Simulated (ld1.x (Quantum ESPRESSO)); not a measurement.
# PBE PAW dataset for Ce, scalar-relativistic all-electron reference.

The input file (ld1.x (Quantum ESPRESSO) 7.5):

```
&input
   title='Ce', zed=58., rel=1, dft='PBE', iswitch=3,
   config='[Xe] 4f1 5d1.5 6s1.5 6p0',
   nld=4, rlderiv=4.65, eminld=-5.0, emaxld=5.0, deld=0.02
 /
 &inputp
   pseudotype=3, lpaw=.true., tm=.true., lloc=-1, rcloc=4.05,
   nlcc=.true., rcore=1.55,
   which_augfun='PSQ', rmatch_augfun_nc=.true.,
   file_pseudopw='Ce.UPF', file_wfcaegen='ae.wfc', file_wfcncgen='nc.wfc', file_beta='beta', file_chi='chi', file_wfcusgen='us.wfc'
 /
8
5S  1  0   2.00   0.00  2.40  3.00  0.0
6S  2  0   1.50   0.00  2.40  3.00  0.0
5P  2  1   6.00   0.00  2.30  3.10  0.0
6P  3  1   0.00   0.00  2.30  3.10  0.0
5D  3  2   1.50   0.00  3.35  4.30  0.0
5D  3  2   0.00   0.55  3.35  4.30  0.0
4F  4  3   1.00   0.00  1.70  2.00  0.0
4F  4  3   0.00   2.05  1.70  2.00  0.0
 &test
   configts(1)='4f1 5s2 5p6 5d1.5 6s1.5 6p0'
 /
```

Command:

```bash
ld1.x < Ce.in > Ce.out
```

The program printed (shortened: banner, matrices, multipoles, cross overlaps and the repeated all-electron block are left out):

```
Program LD1 v.7.5
     --------------------------- All-electron run ----------------------------

     Ce
     scalar relativistic calculation

     atomic number is 58.00
     dft =PBE   lsd =0 sic =0 latt =0  beta=0.20 tr2=1.0E-14
     Exchange-correlation= PBE
                           (   1   4   3   4   0   0   0)
     mesh =1255 r(mesh) = 100.94310 a.u. xmin = -7.00 dx = 0.01250
     1 Ry =  13.60569312 eV, c = 137.03599908

     n l     nl                  e(Ry)          e(Ha)          e(eV)
     1 0     1S 1( 2.00)     -2959.8207     -1479.9103    -40270.4119
     2 0     2S 1( 2.00)      -473.8539      -236.9269     -6447.1105
     2 1     2P 1( 6.00)      -424.3599      -212.1800     -5773.7108
     3 0     3S 1( 2.00)      -101.9875       -50.9937     -1387.6103
     3 1     3P 1( 6.00)       -86.2489       -43.1245     -1173.4763
     4 0     4S 1( 2.00)       -20.5864       -10.2932      -280.0924
     4 1     4P 1( 6.00)       -15.4493        -7.7247      -210.1988
     3 2     3D 1(10.00)       -63.8999       -31.9500      -869.4028
     5 0     5S 1( 2.00)        -2.9215        -1.4608       -39.7492
     5 1     5P 1( 6.00)        -1.6500        -0.8250       -22.4492
     4 2     4D 1(10.00)        -8.0568        -4.0284      -109.6188
     4 3     4F 1( 1.00)        -0.3335        -0.1667        -4.5374
     5 2     5D 1( 1.50)        -0.1879        -0.0940        -2.5569
     6 0     6S 1( 1.50)        -0.2541        -0.1270        -3.4571
     6 1     6P 1( 0.00)        -0.0876        -0.0438        -1.1922

     final scf error:  8.3E-15 reached in  34 iterations

     Etot =  -17720.891045 Ry,   -8860.445522 Ha, -241105.005419 eV

     Ekin =   18783.342217 Ry,    9391.671108 Ha,  255560.390026 eV
     Encl =  -42929.588178 Ry,  -21464.794089 Ha, -584086.802648 eV
     Eh   =    6843.829164 Ry,    3421.914582 Ha,   93115.039391 eV
     Exc  =    -418.474247 Ry,    -209.237124 Ha,   -5693.632189 eV

     normalization and overlap integrals

     s(1S/1S) =  1.000000  <r> =   0.0246  <r2> =    0.0008  r(max) =   0.0158
     s(2S/2S) =  1.000000  <r> =   0.1052  <r2> =    0.0131  r(max) =   0.0887
     s(2P/2P) =  1.000000  <r> =   0.0924  <r2> =    0.0104  r(max) =   0.0717
     s(3S/3S) =  1.000000  <r> =   0.2786  <r2> =    0.0887  r(max) =   0.2534
     s(3P/3P) =  1.000000  <r> =   0.2767  <r2> =    0.0887  r(max) =   0.2502
     s(4S/4S) =  1.000000  <r> =   0.6373  <r2> =    0.4580  r(max) =   0.5928
     s(4P/4P) =  1.000000  <r> =   0.6748  <r2> =    0.5174  r(max) =   0.6154
     s(3D/3D) =  1.000000  <r> =   0.2536  <r2> =    0.0758  r(max) =   0.2049
     s(5S/5S) =  1.000000  <r> =   1.5201  <r2> =    2.5960  r(max) =   1.3697
     s(5P/5P) =  1.000000  <r> =   1.7662  <r2> =    3.5383  r(max) =   1.5520
     s(4D/4D) =  1.000000  <r> =   0.7442  <r2> =    0.6421  r(max) =   0.6551
     s(4F/4F) =  1.000000  <r> =   1.1129  <r2> =    1.6622  r(max) =   0.7061
     s(5D/5D) =  1.000000  <r> =   3.0586  <r2> =   11.4428  r(max) =   2.1751
     s(6S/6S) =  1.000000  <r> =   4.4451  <r2> =   22.4313  r(max) =   3.8174
     s(6P/6P) =  1.000000  <r> =   6.1680  <r2> =   43.7717  r(max) =   5.0257

     ------------------------ End of All-electron run ------------------------

     --------------------- Generating PAW atomic setup --------------------

      Generating local potential from pseudized AE potential:
      Matching radius rcloc =   4.0500

      Local pseudo, rcloc= 4.013 Estimated cut-off energy=     3.94 Ry

      Computing core charge for nlcc:

       r > 1.55 : true rho core
       r < 1.55 : rho core = a sin(br)/r    a=   1.49  b=   1.82

      Integrated core pseudo-charge :   1.47
      Wfc-us  5S rcutus= 2.973  Estimated cut-off energy=     6.58 Ry
      Wfc-us  6S rcutus= 2.973  Estimated cut-off energy=    13.39 Ry
      Wfc-us  5P rcutus= 3.125  Estimated cut-off energy=     8.94 Ry
      Wfc-us  6P rcutus= 3.125  Estimated cut-off energy=    16.73 Ry
      Wfc-us  5D rcutus= 4.326  Estimated cut-off energy=     6.27 Ry
      Wfc-us  5D rcutus= 4.326  Estimated cut-off energy=     5.40 Ry
      Wfc-us  4F rcutus= 1.993  Estimated cut-off energy=    40.31 Ry
      Wfc-us  4F rcutus= 1.993  Estimated cut-off energy=    35.99 Ry

     Required augmentation: PSQ   radius:    4.300000

     Q pseudized with Bessel functions
     Expected ecutrho=     200.5853 due to l1=  3   l2=  3

     Estimated PAW energy = -481.577979 Ryd

     ------------------- End of pseudopotential generation -------------------

     Computing logarithmic derivative in   4.63356
     Computing logarithmic derivative in   4.63356
     Computing the partial wave expansion
     R is outside the sphere for l=    0 j= 0.00
     R is outside the sphere for l=    0 j= 0.00
     R is outside the sphere for l=    1 j= 0.00
     R is outside the sphere for l=    1 j= 0.00
     R is outside the sphere for l=    2 j= 0.00
     R is outside the sphere for l=    2 j= 0.00
     R is outside the sphere for l=    3 j= 0.00
     R is outside the sphere for l=    3 j= 0.00

     ---------------------- Testing the pseudopotential ----------------------

     Ce
     scalar relativistic calculation

     atomic number is 58.00   valence charge is 12.00
     dft = SLA  PW   PBX  PBC   lsd =0 sic =0 latt =0  beta=0.20 tr2=1.0E-14
     mesh =1255 r(mesh) = 100.94310 xmin = -7.00 dx = 0.01250

     n l     nl             e AE (Ry)        e PS (Ry)    De AE-PS (Ry)
     4 3     4F   1( 1.00)       -0.33349       -0.33347       -0.00002
     1 0     5S   1( 2.00)       -2.92151       -2.92150       -0.00001
     2 1     5P   1( 6.00)       -1.64998       -1.64997       -0.00001
     3 2     5D   1( 1.50)       -0.18793       -0.18793       -0.00000
     2 0     6S   1( 1.50)       -0.25409       -0.25409       -0.00000
     3 1     6P   1( 0.00)       -0.08762       -0.08762       -0.00000

     eps = 1.8E-15  iter =  4

     Etot =  -17720.891045 Ry,   -8860.445522 Ha, -241105.005419 eV
     Etotps =  -481.577979 Ry,    -240.788990 Ha,   -6552.202199 eV

     Ekin =     138.288199 Ry,      69.144099 Ha,    1881.506794 eV
     Encl =    -264.968643 Ry,    -132.484321 Ha,   -3605.082038 eV
     Ehrt =      63.576747 Ry,      31.788373 Ha,     865.005707 eV
     Ecxc =    -418.474282 Ry,    -209.237141 Ha,   -5693.632662 eV
     (Ecc =      -1.179879 Ry,      -0.589939 Ha,     -16.053067 eV)

     ---------------------- End of pseudopotential test ----------------------
```

Generation and configuration tests took about 2.3 s on one core of a shared server CPU.
